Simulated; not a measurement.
Reactions of CH₇NO₂Si (`CO[SiH](N)O`).

Program: an electronic-structure code. Geometries: PBE0-D4/def2-TZVP. ΔE: electronic, gas phase. CCSD(T)/CBS adds triple-zeta CCSD(T) − MP2 to the extrapolated MP2 energy (def2 sets, frozen cores). This one scheme is used for every species. For Ge outer-core shells are correlated without core-valence functions, which leaves a few kJ/mol of doubt a bond. Scalar relativity is left out up to krypton. One conformer a species, not always the lowest.

Order these by ΔE at CCSD(T)/CBS, lowest first. (Best estimate.)
A. `CO[SiH](N)O` + H₂S → `N[SiH](O)S` + CH₃OH
B. `CO[SiH](N)O` + `[SiH3]S` → `N[SiH](O)S[SiH3]` + CH₃OH
C. `CO[SiH](N)O` + `[OH][GeH2][O][SiH3]` → `CO[Si](N)(O)[SiH3]` + `[OH][GeH2][OH]`
D. `CO[SiH](N)O` + `[Cl][GeH]` → `[CH3][Ge][Cl]` + `N[SiH](O)O`
E. `CO[SiH](N)O` + `C[SiH](N)[GeH2][NH2]` → `CO[SiH](C)N` + `[NH2][GeH2][SiH](N)O`
F. `CO[SiH](N)O` + `[CH3][Al]1[CH2][Zn]1` → `CO[Si](C)(N)O` + `[CH2]1[AlH][Zn]1`
G. `CO[SiH](N)O` + `N[SiH](O)O` → `N[Si@H](O)O[Si@@H](N)O` + CH₃OH

D (-106.8 kJ/mol), G (-24.2 kJ/mol), F (-2.0 kJ/mol), E (+10.9 kJ/mol), B (+40.2 kJ/mol), A (+50.2 kJ/mol), C (+112.0 kJ/mol).

Largest T1 diagnostic: 0.020, for `[CH2]1[AlH][Zn]1`.

Wall-clock times of runs on species here: PBE0-D4/def2-TZVP vibrational analysis (12 runs), 2.9 s to 2.9 min each. They ran on 2 to 4 threads of various AMD EPYC and Arm Neoverse processors (where recorded). Some shared hosts; development build.
